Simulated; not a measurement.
Si₆C⁻. Charge -1, multiplicity 2. Geometry PBE-D4/def2-SVPD.

```xyz
7

C    -0.501   -0.295   -1.088
Si    0.811   -1.459    1.394
Si    0.945    0.974   -0.918
Si   -1.000   -1.831   -0.200
Si   -1.358    1.383   -1.366
Si    1.839    0.679    1.254
Si   -0.737    0.549    0.923
```

LC-ωPBE has ω = 0.4 bohr⁻¹. Another isomer (doublet) lies 0.02 eV lower at PBE0-D4/def2-TZVPD; other spin states weren't run for this one.

Estimate the α-spin orbital energies around the gap (eV) with PBE-D4/def2-TZVPD, revPBE-D4/def2-TZVPD, r2SCAN-D4/def2-TZVPD, PBE0-D4/def2-TZVPD, LC-ωPBE/def2-TZVPD.


```csv
orbital,PBE-D4/def2-TZVPD,revPBE-D4/def2-TZVPD,r2SCAN-D4/def2-TZVPD,PBE0-D4/def2-TZVPD,LC-ωPBE/def2-TZVPD
HOMO−9,-5.49,-5.44,-5.85,-6.85,-9.79
HOMO−8,-4.99,-4.95,-5.34,-6.29,-9.20
HOMO−7,-3.27,-3.22,-3.54,-4.19,-6.58
HOMO−6,-2.80,-2.76,-3.06,-3.86,-6.35
HOMO−5,-2.41,-2.37,-2.62,-3.22,-5.42
HOMO−4,-2.14,-2.10,-2.35,-3.01,-5.26
HOMO−3,-1.71,-1.66,-1.90,-2.57,-4.76
HOMO−2,-1.61,-1.57,-1.80,-2.44,-4.59
HOMO−1,-1.30,-1.27,-1.49,-2.14,-4.36
HOMO,-0.35,-0.32,-0.58,-1.17,-3.40
LUMO,0.65,0.69,0.67,1.26,2.98
LUMO+1,0.85,0.90,0.91,1.49,3.24
LUMO+2,1.53,1.58,1.63,2.20,3.95
LUMO+3,2.33,2.40,2.55,2.97,4.46
LUMO+4,2.41,2.46,2.67,3.04,4.59
LUMO+5,2.59,2.64,2.85,3.19,4.71
β HOMO,-1.18,-1.14,-1.33,-1.94,-4.02
β LUMO,0.25,0.32,0.40,0.91,2.72
```

Wall time of the runs with 7 atoms in the input: revPBE-D4/def2-TZVPD single point, 11 s; PBE-D4/def2-TZVPD single point, 12 s; r2SCAN-D4/def2-TZVPD single point, 29 s; PBE0-D4/def2-TZVPD single point, 31 s; LC-wPBE/def2-TZVPD single point, 37 s. They ran on 4 threads of Arm Neoverse V1. Each time covers all that its run computed. The hosts were shared with other jobs. The program was a development build.
